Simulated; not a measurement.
Ti+, 21 electrons, occupied as [Ar] 3d2 4s1.

All-electron calculation, scalar-relativistic Kohn-Sham, PBE, spin-polarised, spherical densities, point nucleus; open shells are filled with parallel spins first. Program: a radial shooting solver on a logarithmic mesh with Libxc functionals.

Energy parts (eV):
part                      energy
total                 -23220.713
kinetic                23416.848
electron-nucleus      -55058.976
Hartree                 9559.388
exchange-correlation   -1137.973

Orbitals (lengths in bohr, moments of r in powers of bohr; <r^-3> diverges for s and p1/2):
\begin{tabular}{lrrr}
orbital & occ. & eigenvalue (eV) & <r^-3> \\ \hline
1s up & 1 & -4876.033 & - \\
1s down & 1 & -4876.010 & - \\
2s up & 1 & -544.2301 & - \\
2s down & 1 & -543.6490 & - \\
2p up & 3 & -451.5013 & 264.5 \\
2p down & 3 & -451.0466 & 264.9 \\
3s up & 1 & -70.6174 & - \\
3s down & 1 & -68.7036 & - \\
3p up & 3 & -46.8601 & 30.29 \\
3p down & 3 & -44.9291 & 30.33 \\
3d up & 2 & -12.1072 & 2.019 \\
4s up & 1 & -10.9401 & - \\
3d down & 0 & -10.0992 & 2.047 \\
\end{tabular}

The highest occupied level is 4s up at -10.940 eV. Spin moment in Bohr magnetons: 3.

Run time: the calculation behind this needed 0.16 s of wall time on one thread (processor not recorded).
